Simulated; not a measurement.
Reactions of `CC(F)(F)Cl`.

Program: an electronic-structure code. Geometries: PBE0-D4/def2-TZVP. ΔE: electronic, gas phase. CBS: MP2 limit from def2 TZ/QZ plus the TZ coupled-cluster correction, frozen cores. This one scheme is used for every species, atoms too. Functionals use def2-TZVPP. No spin–orbit coupling; open shells (•) take unrestricted orbitals. Spin–orbit coupling would lower the free atoms: a little for Cl. One conformer a species, not always the lowest.

```
                                                 reaction  ωB97M-V (kJ/mol)  ωB97X-V (kJ/mol)  CCSD(T)/CBS(def2) (kJ/mol)
                  `CC(F)(F)Cl` + H–F → `FC(F)(F)Cl` + CH₄                15                14                          30
                 `CC(F)(F)Cl` + HCl → `CC(F)(Cl)Cl` + H–F                30                33                          18
                           `CC(F)(F)Cl` → `F[C]F` + `CCl`               269               277                         272
           `CC(F)(F)Cl` + `FCCF` → `CC(F)(F)C(F)CF` + HCl               -32               -32                         -34
                       `CC(F)(F)Cl` + H₂ → `CC(F)F` + HCl               -70               -71                         -75
                   `CC(F)(F)Cl` → `F[C](F)Cl`• + `[CH3]`•               433               428                         432
                         `CC(F)(F)Cl` → `C[C](F)F`• + Cl•               374               365                         370
`CC(F)(F)Cl` + `FC1N[SiH2]1` → `CN1[SiH2]C1F` + `FC(F)Cl`                54                51                          53
                                `CC(F)(F)Cl` → `FCC(F)Cl`                55                53                          51
             `CC(F)(F)Cl` → `FC(F)Cl` + `[CH2]` (triplet)               469               477                         466
```

Largest T1 diagnostic: 0.017, for `F[C]F`.

Wall times of runs on species here (2 to 14 atoms): PBE0-D4/def2-TZVPP single point (20 runs), 0.05 to 17 s each on 2 to 4 threads, plus one NVIDIA H100 GPU for one of the runs; PBE0-D4/def2-TZVP vibrational analysis (19 runs), 0.15 s to 4.8 min each on 2 to 4 threads, plus one NVIDIA H100 GPU for one of the runs. They ran on various AMD EPYC, Arm Neoverse and Intel Xeon processors (where recorded). Some hosts and some GPUs were shared with other jobs. The program was a development build.
